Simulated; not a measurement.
Rf6+, configuration [Rn] 5f12 (the NIST ground configuration).

Calculated with a radial shooting solver on a logarithmic mesh with Libxc functionals: scalar-relativistic Kohn-Sham, exchange-only LDA, spin-polarised, spherical densities, point nucleus; open shells are filled with parallel spins first (spin-orbit coupling, left out, can overturn this in heavy ions).

Energy parts (Ry):
part                    energy
total              -76973.7642
kinetic             97111.0599
electron-nucleus  -200425.7430
Hartree             27463.1198
exchange            -1122.2009

Orbitals (lengths in bohr, moments of r in powers of bohr; <r^-3> diverges for s and p1/2; r(max) is where P^2 peaks; r(90%) holds 90 % of the orbital's charge):
orbital  occ.  eigenvalue (Ry)      <r^2>  r(90%)  <r^-3>    r(max)
1s down     1        -11633.33  0.0001799  0.0211       -  0.006315
1s up       1        -11633.33  0.0001799  0.0211       -  0.006315
2s up       1        -2290.799   0.002646  0.0740       -   0.03935
2s down     1        -2290.797   0.002646  0.0740       -   0.03935
2p up       3        -1799.480   0.002578  0.0752   81760   0.03522
2p down     3        -1799.478   0.002578  0.0752   81760   0.03522
3s up       1        -604.5000    0.01707   0.180       -    0.1127
3s down     1        -604.4717    0.01707   0.180       -    0.1127
3p up       3        -471.9888    0.01951   0.194   20840    0.1191
3p down     3        -471.9584    0.01951   0.194   20840    0.1191
3d up       5        -379.9410    0.01646   0.184    2027   0.09804
3d down     5        -379.9158    0.01646   0.184    2027   0.09804
4s up       1        -168.9940    0.07693   0.373       -    0.2498
4s down     1        -168.9726    0.07693   0.373       -    0.2498
4p up       3        -126.0358    0.09400   0.415    5841    0.2741
4p down     3        -126.0159    0.09399   0.415    5840    0.2741
4d up       5        -90.98057     0.1014   0.438   529.5    0.2765
4d down     5        -90.95849     0.1014   0.438   529.5    0.2765
4f up       7        -56.44191    0.09410   0.436   123.3    0.2348
4f down     7        -56.41169    0.09406   0.436   123.3    0.2348
5s up       1        -44.60998     0.3064   0.737       -    0.5037
5s down     1        -44.52411     0.3060   0.736       -    0.5035
5p up       3        -30.60990     0.4019   0.849    1576    0.5691
5p down     3        -30.50578     0.4015   0.848    1579    0.5688
5d up       5        -18.29623     0.5305   0.989   122.4    0.6307
5d down     5        -18.18287     0.5304   0.989   122.6    0.6303
6s up       1        -11.19933      1.358    1.56       -     1.029
6s down     1        -11.11051      1.364    1.56       -     1.031
6p up       3         -7.63010      2.034    1.92   292.9     1.238
6p down     3         -7.56775      2.050    1.92   289.1     1.241
5f up       7         -6.95448     0.9185    1.36   17.97    0.7325
5f down     5         -6.84610     0.9257    1.36   17.90    0.7324

The highest occupied level is 5f down at -93.146 eV. For comparison, the ionisation energy in NIST's Atomic Spectra Database is 102 eV (theoretical). In exact Kohn-Sham theory the highest level is minus the ionisation energy, but local and semilocal functionals leave it too shallow, through self-interaction and a potential that decays too fast; potentials with the right tail come closer. Summed over all electrons, <r^2> = 37.75 bohr^2, which gives a Langevin (diamagnetic) susceptibility term of -29.9 x 10^-6 cm^3/mol. The density falls to 0.001 e/bohr^3 at r = 2.84 bohr.

Run time: the run behind this took 0.46 s on one thread (processor not recorded).
